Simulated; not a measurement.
Reactions of CH₄AlF (`F[CH2][AlH2]`).

Program: an electronic-structure code. Geometries: PBE0-D4/def2-TZVP. ΔE: electronic, gas phase. CCSD(T)/CBS is the MP2 limit (def2-TZVPP, def2-QZVPP) plus CCSD(T) − MP2 in def2-TZVPP, frozen cores. This one scheme is used for every species. Double bonds are as drawn, so ΔE can hold a change between cis and trans. For Ge, Se outer-core shells are correlated without core-valence functions, which leaves a few kJ/mol of doubt a bond. Scalar relativity is left out up to krypton. Each species was taken in one conformer, which may not be the lowest. Close contacts that the SMILES don't draw, and that count in the energies: Al···S 2.51 Å in `N=CS[CH2][AlH2]`.

Q: Order these by ΔE at CCSD(T)/CBS, lowest first. (Best estimate.)
A. `F[CH2][AlH2]` + `N=CS` → `N=CS[CH2][AlH2]` + H–F
B. `F[CH2][AlH2]` + `BS` → `B[S][AlH2]` + fluoromethane
C. `F[CH2][AlH2]` + `C/N=C/[SeH]` → `C/N=C\[Se][AlH2]` + fluoromethane
D. `F[CH2][AlH2]` + `[F][GeH3]` → `[F][GeH2][AlH2]` + fluoromethane
E. `F[CH2][AlH2]` + `C[SiH](F)[GeH3]` → `F[SiH]([AlH2])[GeH3]` + `CCF`
F. `F[CH2][AlH2]` + `N=C=CO` → `N=C=C[O][AlH2]` + fluoromethane
G. `F[CH2][AlH2]` + `C=N` → `C=NCF` + `[AlH3]`
H. `F[CH2][AlH2]` + `C[Si](O)(F)F` → `C[Si](F)(F)[O][AlH2]` + fluoromethane

A: H (-46.2 kcal/mol), F (-40.8 kcal/mol), C (-36.3 kcal/mol), B (-31.5 kcal/mol), A (-22.8 kcal/mol), D (-11.4 kcal/mol), G (0.0 kcal/mol), E (+2.6 kcal/mol).

Largest T1 diagnostic: 0.015, for `N=C=C[O][AlH2]`.

Wall times of runs on species here (2 to 11 atoms): PBE0-D4/def2-TZVPP single point (21 runs), 0.15 to 4.5 s each; PBE0-D4/def2-TZVP relaxation (21 runs), 0.76 to 87 s each; MP2/def2-QZVPP single point (15 runs), 8 to 34 s each; PBE0-D4/def2-TZVP vibrational analysis (16 runs), 1.2 s to 3 min each. They ran on 2 to 4 threads of various AMD EPYC, Arm Neoverse and Intel Xeon processors (where recorded). Some hosts were shared, so the times are rough. The program was a development build.
